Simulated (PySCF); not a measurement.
# From computed data to an observable: chemical shift, span and skew from a shielding tensor

B(H)(Cl)2(HNMe2) (C2H8BCl2N), SMILES CNC.ClBCl (of its parts, which are bonded in the computed structure), neutral, multiplicity 1. Atoms are numbered in the order given.

```xyz
14

B      0.7371     0.0654     0.0722
H      1.8175    -0.4647    -0.0759
Cl     0.5908     0.8563     1.7318
Cl     0.3063     1.1799    -1.3275
C     -0.1710    -2.0331    -1.0839
N     -0.3554    -1.1433     0.0738
C     -1.7533    -0.6959     0.2151
H     -0.8796    -2.8726    -1.0431
H     -0.3355    -1.4436    -1.9949
H      0.8604    -2.4056    -1.0883
H     -0.1072    -1.6572     0.9239
H     -2.4250    -1.5626     0.2882
H     -2.0077    -0.0867    -0.6607
H     -1.8259    -0.0718     1.1137
```

Coordinates come from a PBE0-D3(BJ)/def2-SVP optimisation. The structure was generated by enumeration; whether it is a known compound was not checked.

GIAO shieldings from PySCF with PBE/pcSseg-1, non-relativistic, no solvent. The symmetric part of the tensor of C5 has the principal values 110.6, 126.5, 180.4 ppm. The same nucleus in TMS has σ = 182.0 ppm at this level (PySCF, at its B3LYP-D3(BJ)/def2-TZVP geometry). Without spin–orbit terms, shifts of atoms bonded to Cl or Br come out too high.

Problem. Work out the isotropic shielding, the ¹³C shift against TMS, the span and the skew.

Solution. 
σ(iso) = (σ11 + σ22 + σ33)/3 = 139.2 ppm. δ = σ(ref) − σ(iso) = 182.0 − (139.2) = 42.8 ppm.
Span Ω = σ33 − σ11 = 69.8 ppm. Skew κ = 3(σ(iso) − σ22)/Ω = 0.54. Tumbling in solution averages the tensor to δ; in a static solid the shielding alone would spread this spin-1/2 line over Ω.
